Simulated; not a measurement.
Saddle point of CH5BCl2O, closed shell (BHCl₂O ([OH][B]([Cl])[Cl]) + CH₄ → CH₃BCl₂ ([CH3][B]([Cl])[Cl]) + H₂O (still joined by a long B–O bond); bonds formed: B1–C6, O2–H5; bonds broken: H5–C6; bonds weakened to dative contacts: B1–O2), PBE0-D4/def2-TZVP structure:

B1  (-0.512, 0.162, -0.532)
O2  (0.709, 0.894, -1.093)
Cl3  (-0.838, -1.343, -1.496)
Cl4  (-1.907, 1.258, -0.268)
H5  (0.820, 0.284, 0.005)
C6  (0.159, -0.299, 1.047)
H7  (1.048, 0.421, -1.862)
H8  (1.008, -0.988, 1.137)
H9  (-0.718, -0.899, 1.287)
H10  (0.230, 0.510, 1.775)
(Å)

Energies are electronic, without zero-point energy. Barriers and step energies count from the start structure reached by relaxing down the imaginary mode; all methods use the PBE0-D4 structures, on which another method's saddle can fall below an end. Computed with an electronic-structure code (basis: def2-TZVPP, with def2-QZVPP for the basis limit); correlated methods freeze the cores. B3LYP uses VWN-RPA correlation. Extrapolation: Hartree–Fock as exp(−7.88 √X), correlation as X^−2.97.

```
      method  barrier (eV)  step energy (eV)
       SPW92         1.699             0.601
      PBE-D4         2.179             0.930
     BLYP-D4         2.525             1.119
   r2SCAN-D4             ?             0.977
      B97M-V         2.570             1.058
     PBE0-D4         2.300             0.899
    B3LYP-D4         2.598             1.085
  r2SCAN0-D4             ?             0.939
    BHLYP-D4         2.775             1.071
CAM-B3LYP-D4         2.573             1.033
     wB97X-V         2.465             0.947
     wB97M-V         2.446             0.931
      B2PLYP             ?             1.087
    PBE-QIDH         2.390             0.892
  RPA on PBE         2.564             1.031
          HF         3.422             1.357
         MP2         2.406             0.930
        CCSD         2.669             1.022
     CCSD(T)         2.540             0.980
```

Question: Fill in the withheld barriers. (An estimate is asked for; the value comes from the calculation.)

Answer: Computed: B2PLYP 2.619; r2SCAN-D4 2.335; r2SCAN0-D4 2.405 eV. Each is the energy of the saddle less that of the start structure, by the same method.

For comparison, the barrier by CCSD(T) at an estimated basis limit (MP2 extrapolated from triple and quadruple zeta, plus CCSD(T) − MP2 in triple zeta) is 2.502 eV.

T1 diagnostic: at most 0.011.

Labels in which every atom is bracketed show which atoms are joined, not bond orders.

For scale, one of the runs: CCSD(T)/def2-TZVPP, 247 basis functions, launched by `dft run in.yaml --threads 4 --pin off --events-out ev --progress --plain --max-ram 9574MiB`. The run took 3.2 min on 4 CPU threads of an Intel Xeon (shared host), with 5.1 GiB of host memory at its peak.
